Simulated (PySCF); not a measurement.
Na, doublet.

PySCF was given this input:
```python
from pyscf import gto, scf

mol = gto.M(
    atom='''
Na    0.00000000    0.00000000    0.00000000
''',
    basis='6-31g',
    spin=1,
    verbose=4,
)

mf = scf.UHF(mol)
mf.kernel()
mf.analyze()
```

Q: Give the <S^2> at the level HF/6-31G (PySCF).

A: 0.750

Q: What is the computed HOMO energy (HF/6-31G)?

A: -4.96 eV

Q: What total energy does HF/6-31G give?

A: -161.8414 Eh

These values belong to the state on which the SCF converged, which isn't shown to be the lowest.
